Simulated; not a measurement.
Ds, configuration [Rn] 5f14 6d9 7s1 (a chosen configuration; the ground configuration is not known). Calculated with a radial shooting solver on a logarithmic mesh with Libxc functionals: scalar-relativistic Kohn-Sham, LDA (Slater exchange, Perdew-Wang correlation), spin-unpolarised, spherical densities, finite nucleus; Fermi nuclear charge, rms radius 6.05 fm (estimated from 0.836 A^(1/3) + 0.57 fm).

Unscreened Slater integrals over Kohn-Sham orbitals (hartree).

\begin{tabular}{lr}
integral & value \\ \hline
F0(6d,6d) & 0.46915 \\
F2(6d,6d) & 0.24192 \\
F4(6d,6d) & 0.15933 \\
F0(6d,7s) & 0.38418 \\
G2(6d,7s) & 0.14071 \\
F0(6d,6p) & 0.55719 \\
F2(6d,6p) & 0.26066 \\
G1(6d,6p) & 0.28491 \\
G3(6d,6p) & 0.17835 \\
F0(6d,5f) & 0.60184 \\
F2(6d,5f) & 0.16787 \\
F4(6d,5f) & 0.081690 \\
G1(6d,5f) & 0.057166 \\
G3(6d,5f) & 0.050526 \\
G5(6d,5f) & 0.040504 \\
F0(7s,7s) & 0.34138 \\
F0(7s,6p) & 0.42108 \\
G1(7s,6p) & 0.044327 \\
F0(7s,5f) & 0.43965 \\
G3(7s,5f) & 0.016722 \\
F0(6p,6p) & 0.73227 \\
F2(6p,6p) & 0.40056 \\
F0(6p,5f) & 0.85900 \\
F2(6p,5f) & 0.34816 \\
G2(6p,5f) & 0.17194 \\
G4(6p,5f) & 0.13615 \\
F0(5f,5f) & 1.2005 \\
F2(5f,5f) & 0.61055 \\
F4(5f,5f) & 0.40649 \\
F6(5f,5f) & 0.30185 \\
\end{tabular}

Derived for the open shells (J is the average intra-shell exchange parameter used in DFT+U). 6d: Racah B = F2/49 - 5 F4/441 = 0.003131 hartree, C = 35 F4/441 = 0.01265 hartree, C/B = 4.04, F4/F2 = 0.659, J = (F2 + F4)/14 = 0.02866 hartree.

Timing: the run behind this took 0.22 s of wall time on one thread (processor not recorded).
